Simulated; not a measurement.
Problem. Species: the radium ion Ra9+. Configuration: [Xe] 4f14 5d9 6s2 (not the ground configuration). Calculated with a radial shooting solver on a logarithmic mesh with Libxc functionals: scalar-relativistic Kohn-Sham, BLYP, spin-polarised, spherical densities, finite nucleus; open shells are filled with parallel spins first (spin-orbit coupling, left out, can overturn this in heavy ions); Fermi nuclear charge, rms radius 5.7211 fm. Some entries of the table are withheld. Estimate them.

orbital  occ.  eigenvalue (hartree)  <1/r> (bohr^-1)  r(max) (bohr)
1s up       1             -3831.256            113.5       0.008785
1s down     1             -3831.256            113.5       0.008785
2s up       1             -707.9050            26.72        0.05166
2s down     1             -707.8985            26.72        0.05166
2p up       3             -597.5454            22.83        0.04363
2p down     3             -597.5399            22.83        0.04363
3s up       1             -178.9865            9.882         0.1459
3s down     1             -178.9837            9.882         0.1459
3p up       3             -147.9655            8.774         0.1476
3p down     3             -147.9624            8.774         0.1476
3d up       5             -119.1119            8.182         0.1204
3d down     5             -119.1070            8.182         0.1204
4s up       1             -47.27241            4.295         0.3259
4s down     1             -47.26619            4.295         0.3259
4p up       3             -37.11257            3.817         0.3462
4p down     3             -37.10676            3.817         0.3462
4d up       5             -26.23764            3.446         0.3501
4d down     5             -26.23088            3.446         0.3501
4f up       7             -14.48336            3.091         0.3076
4f down     7             -14.47571            3.092         0.3076
5s up       1                   (1)            1.904         0.6870
5s down     1                   (2)            1.906         0.6865
5p up       3             -10.20609            1.654         0.7616
5p down     3             -10.17133            1.655         0.7611
5d up       5              -6.79578            1.370         0.8694
5d down     4              -6.76065            1.369         0.8692
6s up       1              -5.08444           0.8893          1.424
6s down     1              -5.06807           0.8866          1.426

Solution. 
(1) 5s up eigenvalue (hartree): -13.28053
(2) 5s down eigenvalue (hartree): -13.24987

Timing: the calculation behind this needed 0.37 s of wall time on one thread (processor not recorded).
